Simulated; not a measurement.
Computed with an electronic-structure code on PBE0-D4/def2-TZVP structures; ΔE is electronic, products minus reactants. CBS: MP2 limit from def2 TZ/QZ plus the TZ coupled-cluster correction, frozen cores. This one scheme is used for every species. DFT in def2-TZVPP. One conformer a species, not always the lowest.

Reaction (ligand exchange at the Si–N bond): `N[Si]Cl` + `CC(C)(C)O` → `CC(C)(C)O[Si]Cl` + NH₃

`N[Si]Cl`:

Cartesian coordinates in Å:
```
N -0.242 0.611 0.035
Si 0.120 -0.741 1.001
Cl 0.859 -2.002 -0.513
H -0.633 1.450 0.439
H -0.104 0.682 -0.962
```

`CC(C)(C)O`:

```xyz
15

C     0.520    0.992   -0.906
C    -0.166   -0.123   -0.128
C     0.773   -1.300    0.064
C    -0.670    0.389    1.215
O    -1.258   -0.637   -0.887
H     0.849    0.624   -1.880
H    -0.167    1.829   -1.069
H     1.389    1.376   -0.367
H     1.103   -1.681   -0.904
H     0.262   -2.107    0.593
H     1.651   -1.004    0.642
H     0.153    0.750    1.836
H    -1.188   -0.408    1.752
H    -1.369    1.220    1.074
H    -1.882    0.079   -1.035
```

`CC(C)(C)O[Si]Cl`:

```xyz
16

C    -0.389   -1.234   -0.595
C    -0.121    0.168   -0.075
C    -1.334    1.059   -0.276
C     0.301    0.150    1.384
O     0.933    0.760   -0.857
Si    2.475    0.654   -1.321
Cl    3.235   -1.090   -0.367
H    -0.645   -1.204   -1.656
H    -1.228   -1.678   -0.053
H     0.484   -1.874   -0.461
H    -1.608    1.098   -1.332
H    -1.121    2.074    0.064
H    -2.186    0.675    0.290
H     1.179   -0.481    1.529
H     0.534    1.161    1.724
H    -0.510   -0.240    2.002
```

NH₃:

Z-matrix (Å, degrees):
```
N
H 1 1.013
H 1 1.013 2 107.1
H 1 1.013 2 107.1 3 -114.5
```

```csv
species,r2SCAN0 energy (Eh)
`N[Si]Cl`,-805.64784
`CC(C)(C)O`,-233.60857
`CC(C)(C)O[Si]Cl`,-982.72553
NH₃,-56.54138
```

Q: Work out ΔE.

A: ΔE = (-982.72553) + (-56.54138) − (-805.64784) − (-233.60857) = -0.01050 Eh = -27.6 kJ/mol. CCSD(T)/CBS gives -34.4 kJ/mol.

Largest T1 diagnostic among the species: 0.013.

In def2-TZVPP, CCSD(T) changes the Hartree–Fock value by −10.2 kJ/mol (the triples alone add −2.8 kJ/mol) and MP2 changes it by −12.6 kJ/mol. At CCSD(T), def2-SVP lies +4.6 kJ/mol from the extrapolated value and def2-TZVPP −0.7 kJ/mol.

Wall times of runs on species here (4 to 16 atoms): CCSD(T)/def2-SVP single point (4 runs), 0.51 to 12 s each on 2 to 4 threads, plus one NVIDIA H100 GPU for one of the runs; PBE0-D4/def2-TZVPP single point (4 runs), 0.46 to 6 s each on 2 to 4 threads, plus one NVIDIA H100 GPU for one of the runs; PBE0-D4/def2-TZVP relaxation (4 runs), 2.4 to 26 s each on 2 to 4 threads, plus one NVIDIA H100 GPU for one of the runs; PBE0-D4/def2-TZVP vibrational analysis (3 runs), 7.5 s to 2.6 min each on 2 threads, plus one NVIDIA H100 GPU for one of the runs. They ran on AMD EPYC 7R13 or Arm Neoverse V1 (where recorded). Some hosts and some GPUs were shared, and the program was a development build.
